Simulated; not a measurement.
The hassium ion Hs3+, configuration [Rn] 5f14 6d4 7s1 (the NIST ground configuration).

Calculated with a radial shooting solver on a logarithmic mesh with Libxc functionals: Dirac Kohn-Sham, LDA (Slater exchange, Perdew-Wang correlation), spin-unpolarised, spherical densities, point nucleus; open shells are shared between the two j in proportion to 2j + 1; speed of light set to 205.554 atomic units (1.5 times the physical value, a model run).

Energy parts (eV):
| part | energy |
|---|---|
| total | -1072508.02 |
| kinetic | 1190243.37 |
| electron-nucleus | -2648750.69 |
| Hartree | 401756.85 |
| exchange-correlation | -15757.55 |

Orbitals (lengths in bohr, moments of r in powers of bohr; r(max) is where P^2 peaks):
| orbital | occ. | eigenvalue (eV) | r(max) | <r^2> |
|---|---|---|---|---|
| 1s1/2 | 2 | -151745.1 | 0.007919 | 0.0002184 |
| 2s1/2 | 2 | -28344.51 | 0.04486 | 0.003232 |
| 2p1/2 | 2 | -27534.42 | 0.03321 | 0.002282 |
| 2p3/2 | 4 | -24670.36 | 0.03753 | 0.002784 |
| 3s1/2 | 2 | -7558.206 | 0.1230 | 0.01978 |
| 3p1/2 | 2 | -7163.310 | 0.1140 | 0.01774 |
| 3p3/2 | 4 | -6485.609 | 0.1224 | 0.02021 |
| 3d3/2 | 4 | -5806.200 | 0.09389 | 0.01497 |
| 3d5/2 | 6 | -5642.554 | 0.09627 | 0.01565 |
| 4s1/2 | 2 | -2114.064 | 0.2661 | 0.08600 |
| 4p1/2 | 2 | -1923.929 | 0.2613 | 0.08464 |
| 4p3/2 | 4 | -1734.489 | 0.2768 | 0.09459 |
| 4d3/2 | 4 | -1404.318 | 0.2627 | 0.09033 |
| 4d5/2 | 6 | -1361.519 | 0.2673 | 0.09343 |
| 4f5/2 | 6 | -909.6507 | 0.2197 | 0.08080 |
| 4f7/2 | 8 | -896.3324 | 0.2217 | 0.08217 |
| 5s1/2 | 2 | -529.4277 | 0.5273 | 0.3340 |
| 5p1/2 | 2 | -447.7067 | 0.5358 | 0.3524 |
| 5p3/2 | 4 | -395.3657 | 0.5657 | 0.3946 |
| 5d3/2 | 4 | -260.0048 | 0.5878 | 0.4534 |
| 5d5/2 | 6 | -249.7143 | 0.5977 | 0.4699 |
| 6s1/2 | 2 | -108.1296 | 1.079 | 1.510 |
| 5f5/2 | 6 | -85.8449 | 0.6544 | 0.6965 |
| 5f7/2 | 8 | -83.6749 | 0.6603 | 0.7118 |
| 6p1/2 | 2 | -81.8825 | 1.151 | 1.795 |
| 6p3/2 | 4 | -72.3386 | 1.228 | 2.060 |
| 6d3/2 | 1.6 | -36.6352 | 1.495 | 3.477 |
| 6d5/2 | 2.4 | -35.4825 | 1.528 | 3.641 |
| 7s1/2 | 1 | -29.2830 | 2.452 | 7.857 |

The highest occupied level is 7s1/2 at -29.283 eV. The density falls to 0.001 e/bohr^3 at r = 3.90 bohr.

The calculation behind this needed 0.21 s on one thread (processor not recorded).
